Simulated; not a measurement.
Molecular dynamics of CH7BO4Si

Input:

```yaml
crystal:
  periodic: [false, false, false]
  atoms:
    - { symbol: B, position_ang: [-0.310213, -1.908543, -0.762277] }
    - { symbol: C, position_ang: [0.157222, -0.752409, 0.204356] }
    - { symbol: O, position_ang: [0.202584, -0.865334, 1.59252] }
    - { symbol: O, position_ang: [-1.434624, -0.864596, -0.313558] }
    - { symbol: Si, position_ang: [0.748002, 1.003838, -0.262311] }
    - { symbol: O, position_ang: [-0.430206, 1.994057, -0.989586] }
    - { symbol: O, position_ang: [0.844935, 1.508938, 1.413271] }
    - { symbol: H, position_ang: [-0.482064, -2.98128, -0.325845] }
    - { symbol: H, position_ang: [-0.071986, -1.798295, -1.903919] }
    - { symbol: H, position_ang: [0.430814, 0.15425, 1.8635] }
    - { symbol: H, position_ang: [-1.869349, -1.29984, 0.508844] }
    - { symbol: H, position_ang: [2.071821, 1.099504, -0.849021] }
    - { symbol: H, position_ang: [0.067995, 2.533254, -1.699777] }
    - { symbol: H, position_ang: [0.062269, 2.147356, 1.552703] }
basis:
  gaussian: { orbitals: STO-3G }
hamiltonian:
  xc: b3lyp
  dispersion: d4
md:
  timestep: 0.5
  n_steps: 240
  ensemble: nvt_nose_hoover
  temperature: 700.0
  initial_velocities: maxwell_boltzmann
  seed: 966900
  nose_hoover: { tau: 1.0, chain_length: 1 }
scf:
  lower_state_search: "off"
```

Launched with:

```bash
$ dft run input.yaml --threads 1 --pin off --max-ram 2048MiB --backend cpu --events-out ev --progress --plain --runs-dir out
```

It starts from a relaxed structure.

Output, in part (step lines, the closing report, with atoms numbered from 0):

```
md step     0: t =     0.00 fs  T =   700.0 K  F+E_penalty+E_count = -17667.34743815 eV  E_kin = 1.085784 eV  conserved = -17666.26165415 eV  (15 SCF iters)
[... lines left out ...]
Total energy: -17665.93003937 eV, -649.2109545495 hartree
Atom 0 at    -0.290952    -1.785209    -0.922888 Å, force    -1.677896     0.858118     1.794954 eV/Å
Atom 1 at     0.080692    -0.623028     0.129167 Å, force    -0.673722    -2.708719     1.352624 eV/Å
Atom 2 at     0.308872    -0.864905     1.526554 Å, force    -0.206328    -0.065651     0.724825 eV/Å
Atom 3 at    -1.503628    -1.001771     0.030850 Å, force     0.670841     0.354855    -1.520796 eV/Å
Atom 4 at     0.688465     1.035556    -0.270107 Å, force     0.477650     0.984668     3.957947 eV/Å
Atom 5 at    -0.288738     1.909458    -1.203525 Å, force    -1.888136     2.019776    -2.201835 eV/Å
Atom 6 at     0.814884     1.494042     1.512445 Å, force    -1.230915     0.929819    -0.509729 eV/Å
Atom 7 at    -0.330426    -2.918391    -0.691127 Å, force     0.499297    -0.378869     0.316127 eV/Å
Atom 8 at    -0.452239    -1.478591    -2.040122 Å, force     0.182371     0.281845    -0.008225 eV/Å
Atom 9 at     0.253204     0.151128     2.013742 Å, force     1.086766    -1.138677    -2.161469 eV/Å
Atom 10 at    -1.571638    -1.473911     0.960033 Å, force     0.515045    -0.076261    -0.637854 eV/Å
Atom 11 at     2.006623     1.226498    -0.659864 Å, force     1.775870    -0.376336    -0.596133 eV/Å
Atom 12 at     0.223962     2.179009    -2.051685 Å, force    -0.291403    -0.018654     0.657801 eV/Å
Atom 13 at     0.084009     2.170785     1.853171 Å, force     0.760559    -0.665914    -1.168236 eV/Å
Dipole moment:     0.039909     0.857670     0.121205 e Å
```

The steps, from the saved trajectory:

```tsv
time (fs)	T (K)	potential energy less start (eV)	conserved less start (meV/atom)
0.0	700	0.000	0.00
4.0	787	0.514	0.21
8.0	825	1.151	0.32
12.0	739	1.049	0.16
16.0	812	1.123	0.34
20.0	683	1.130	0.20
24.0	617	1.334	0.22
28.0	620	1.520	0.38
32.0	566	1.254	0.20
36.0	617	1.209	0.27
40.0	688	1.155	0.33
44.0	695	0.897	0.20
48.0	750	1.201	0.28
52.0	781	1.603	0.40
56.0	706	1.427	0.19
60.0	745	1.572	0.20
64.0	878	1.684	0.37
68.0	857	1.316	0.23
72.0	778	0.881	0.13
76.0	826	0.975	0.25
80.0	778	1.187	0.29
84.0	714	1.016	0.23
88.0	673	0.822	0.18
92.0	676	0.903	0.21
96.0	722	1.056	0.33
100.0	661	0.997	0.18
104.0	640	0.914	0.14
108.0	720	1.014	0.34
112.0	649	0.956	0.21
116.0	575	1.137	0.20
120.0	609	1.418	0.33
```

All steps were run. The conserved energy stayed within 0.47 meV per atom of its start (net change 0.33 meV per atom), so the integration is sound. A run of 0.12 ps of so small a system gives no equilibrium averages. Limits of this set-up: minimal basis.

The same pairs are bonded in the first frame and the last. Pairs count as bonded within 1.25 times the sum of covalent radii (0.12 Å more for H–H).

Last frame:

```xyz
14
Properties=species:S:1:pos:R:3
B -0.291 -1.785 -0.923
C 0.081 -0.623 0.129
O 0.309 -0.865 1.527
O -1.504 -1.002 0.031
Si 0.689 1.036 -0.270
O -0.289 1.909 -1.204
O 0.815 1.494 1.512
H -0.330 -2.918 -0.691
H -0.452 -1.479 -2.040
H 0.253 0.151 2.014
H -1.572 -1.474 0.960
H 2.007 1.226 -0.660
H 0.224 2.179 -2.052
H 0.084 2.171 1.853
```

Time of the run: 9.2 min on 1 thread of AMD EPYC 7B13 (Zen 3), on a shared host, peak memory 0.13 GiB.
